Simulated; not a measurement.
`CB(O)S` + `O[AsH][SiH3]` → `CO[AsH][SiH3]` + `OBS`  (substitution at a C–B bond)

Calculated with an electronic-structure code (gas phase, PBE0-D4/def2-TZVP geometries, no zero-point term in ΔE). CBS: MP2 limit from def2 TZ/QZ plus the TZ coupled-cluster correction, frozen cores. Functionals use def2-TZVPP. For As outer-core shells are correlated without core-valence functions, which leaves a few kJ/mol of doubt a bond. Scalar relativity is left out up to krypton. Each species was taken in one conformer, which may not be the lowest.

```json
{"level": "B2PLYP", "ΔE (kJ/mol)": "95.8"}
{"level": "LC-ωPBE", "ΔE (kJ/mol)": "102.9"}
{"level": "CCSD/def2-TZVPP", "ΔE (kJ/mol)": "97.6"}
{"level": "HF/CBS(def2)", "ΔE (kJ/mol)": "89.3"}
```

(1) What does CCSD(T)/CBS give? (Best estimate.)

Largest T1 diagnostic among the species: 0.013.

Answers

(1) The calculation gave: +100.6 kJ/mol. The listed levels differ from it by -4.8, 2.3, -3.0, -11.3 kJ/mol.

From BLYP to BHLYP (50 % exact exchange), in def2-TZVPP and without D4, ΔE moves by +4.9 kJ/mol. Leaving LDA and LC-ωPBE aside and taking each functional with its dispersion term where it has one, the values, not all of them listed here, spread over 13.4 kJ/mol, from BLYP-D4 to B97M-V. LDA lies +3.7 kJ/mol from PBE without D4. At CCSD(T), def2-SVP lies −13.8 kJ/mol from the extrapolated value and def2-TZVPP −3.2 kJ/mol.

CCSD(T)/CBS has its own doubt, a few kJ/mol and more with outer-core shells, so smaller differences from it don't rank the levels.

Wall times of runs on species here (6 to 11 atoms): BLYP-D4/def2-TZVPP single point (4 runs), 0.75 to 5.5 s each; PBE0-D4/def2-TZVP vibrational analysis (4 runs), 20 s to 13 min each. They ran on 2 threads of Arm Neoverse V1 (where recorded). Some hosts were shared with other jobs. The program was a development build.
